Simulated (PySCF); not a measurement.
# Spectroscopy problems

PySCF 2.14 calculation with structure optimised with GFN2-xTB and σ from GIAO-PBE0/pcSseg-1; no relativistic terms, gas phase, averaged over atoms made equivalent by symmetry, fast rotation or ring inversion, a single conformation.

δ = σ(ref) − σ, references computed at the same level: ¹H (σ = 31.72 ppm) and ¹³C (σ = 186.93 ppm) against TMS. Splittings of carbon signals by F and P are missing where no couplings were computed. Where no couplings were computed, multiplicities follow the n + 1 count of equivalent neighbours, and m marks all less simple cases (inequivalent or close neighbours, rings, F or P nearby). Shifts are as computed. Against solution values, carbons near 30 ppm lie about +3 ppm off and those near 130 ppm about +5 ppm; carbons on Cl a further +6 ppm. Of 1211 compounds with measured shifts, 218 miss one by over three times the rms of a fit or turn the order of signals round; such compounds aren't used in these exercises. Carbons bonded to Cl come out too deshielded.

Task: C4H6F4O2Si. ¹H NMR (400 MHz, computed): δ 5.06 (m, 1H), 4.98 (m, 2H), 4.68 (m, 1H), 4.39 (m, 2H). ¹³C{¹H} NMR (computed): δ 133.5 (C), 89.3 (C), 66.8 (CH2). Give a structure.

Result: `FC(F)(F)C1(F)CO[SiH2]OC1`. The formula gives 1 degree of unsaturation (1 ring in the answer). 3 carbon signals for 4 carbons: some carbons are equivalent by symmetry or fast rotation. Carbon types of the structure: 2 × C, 2 × CH2, leaving 2 H on heteroatoms. δC 133.5: CF3 carbon; 3 electronegative neighbours deshield it. δC 89.3: fully substituted sp3 carbon bonded to F; pulled downfield by the heteroatom. δC 66.8: sp3 CH2 bonded to O; the inductive effect lowers its shielding. δH 4.98, 4.39: hydrogen on an sp3 CH2 bonded to O; its carbon carries O, an electronegative neighbour.

The data come from this structure; uniqueness wasn't tested.

Task: C4HClN4. ¹H NMR (600 MHz, computed): δ 9.31 (s, 1H). ¹³C{¹H} NMR (computed): δ 184.3 (C), 173.5 (CH), 159.0 (C), 119.5 (C). What is it?

Result: SMILES N#Cc1ncnc(Cl)n1. The formula gives 6 degrees of unsaturation (1 ring in the answer). 4 carbon signals for 4 carbons: no two carbons are equivalent. Carbon types of the structure: 3 × C, 1 × CH, which accounts for all hydrogens. δC 184.3: aromatic carbon bearing chlorine. δC 173.5: aromatic CH between two ring heteroatoms. δC 119.5: nitrile carbon; this is the usual window of a C≡N carbon, which has no attached hydrogen. δH 9.31: hydrogen on an aromatic CH between two ring heteroatoms; ring-current deshielding.

The shifts were computed for this structure.

Of two timed runs behind this (PBE0/pcSseg-1 NMR shielding; inputs of 10 to 17 atoms), the shorter needed 22 s of wall time and the longer 68 s, on one thread (processor not recorded).
